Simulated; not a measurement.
Species: Pd III. Configuration: [Ar] 3d10 4s1 4p6 4d9 (not the ground configuration).

All-electron calculation, scalar-relativistic Kohn-Sham, LDA (Slater exchange, Perdew-Zunger correlation), spin-polarised, spherical densities, finite nucleus; open shells are filled with parallel spins first (spin-orbit coupling, left out, can overturn this in heavy ions); Fermi nuclear charge, rms radius 4.5318 fm. Program: a radial shooting solver on a logarithmic mesh with Libxc functionals.

Energy parts (hartree):
| part | energy |
|---|---|
| total | -5036.88088 |
| kinetic | 5222.77766 |
| electron-nucleus | -12132.23840 |
| Hartree | 2010.70388 |
| exchange-correlation | -138.12401 |

Orbitals (lengths in bohr, moments of r in powers of bohr; <r^-3> diverges for s and p1/2):
orbital  occ.  eigenvalue (hartree)   <1/r>  <r^-3>
1s up       1             -888.0469   48.18       -
1s down     1             -888.0346   48.18       -
2s up       1             -130.6052   10.93       -
2s down     1             -130.5895   10.93       -
2p up       3             -117.2907   10.58    3501
2p down     3             -117.2765   10.58    3501
3s up       1             -24.40911   3.821       -
3s down     1             -24.39127   3.822       -
3p up       3             -20.03152   3.643   617.7
3p down     3             -20.01278   3.643   617.9
3d up       5             -13.05331   3.418   84.13
3d down     5             -13.03285   3.419   84.19
4s up       1              -4.16637   1.474       -
4s down     0              -4.09881   1.472       -
4p up       3              -2.89521   1.327   104.1
4p down     3              -2.83142   1.323   103.3
4d up       5              -1.07894  0.9997   8.723
4d down     4              -1.02992  0.9852   8.450

The highest occupied level is 4d down at -28.026 eV. The configuration is held as typed, so some empty levels lie below it. The spin density at the nucleus is 236.7 e/bohr^3 (1s 0.9, 2s -0.1, 3s -0.2, 4s 236.2). The electron density at the nucleus is 1.352e+05 e/bohr^3 (large components only). Spin moment in Bohr magnetons: 2. Summed over all electrons, <r^2> = 30.80 bohr^2, which gives a Langevin (diamagnetic) susceptibility term of -24.4 x 10^-6 cm^3/mol.

Run time: the calculation behind this took 0.16 s of wall time on one thread (processor not recorded).
